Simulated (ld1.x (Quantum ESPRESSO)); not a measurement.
## Th: excitation energies, all-electron against RRKJ

ld1.x (Quantum ESPRESSO) 7.5 input, shortened:

```
&input
   title='Th', zed=90., rel=1, dft='PBE', iswitch=3,
   config='[Rn] 5f0 6d2 7s1 7p0'
 /
 &inputp
   pseudotype=2, tm=.false., lloc=-1, rcloc=2.35,
   nlcc=.false.
 /
4
6S  1  0   2.00   0.00  2.25  2.25  0.0
6P  2  1   6.00   0.00  2.25  2.25  0.0
6D  3  2   2.00   0.00  3.35  3.35  0.0
5F  4  3   0.00   0.00  1.65  1.65  0.0
 &test
   configts(1)='5f0 6s2 6p6 6d2 7s1 7p0'
 /
```

Occupied shells without a wave of their own: 7s. They enter only through the test configuration that unscreens the potential.

Energies are relative to the spin-unpolarised reference configuration 5f0 6s2 6p6 6d2 7s1 7p0; without spin polarisation the order of configurations can differ from experiment.

```
  valence configuration  charge  ΔE all-electron (eV)  error AE − PS (meV)
5f0 6s2 6p6 6d2 7s2 7p0       0                -6.886                  -46
5f0 6s2 6p6 6d2 7s0 7p0      +2                12.183                  +69
5f0 6s2 6p6 6d1 7s0 7p0      +3                31.001                 +100
5f0 6s2 6p5 6d2 7s2 7p0      +1                20.735                  -88
5f1 6s2 6p6 6d1 7s1 7p0      +1                -0.253                 -0.6
5f0 6s2 6p6 6d1 7s2 7p1       0                -4.614                  -46
5f0 6s2 6p6 6d2 7s1 7p1       0                -3.629                 +7.7
```

Levels in the configuration 5f1 6s2 6p6 6d1 7s1 7p0:

| level | all-electron (eV) | pseudo (eV) |
| --- | --- | --- |
| 5f | -7.027 | -7.099 |
| 6s | -49.169 | -49.104 |
| 6p | -27.253 | -27.227 |
| 6d | -7.691 | -7.709 |
| 7s | -8.929 | -8.872 |

Cost: the run behind this took 2.1 s of wall time on one thread (processor not recorded).
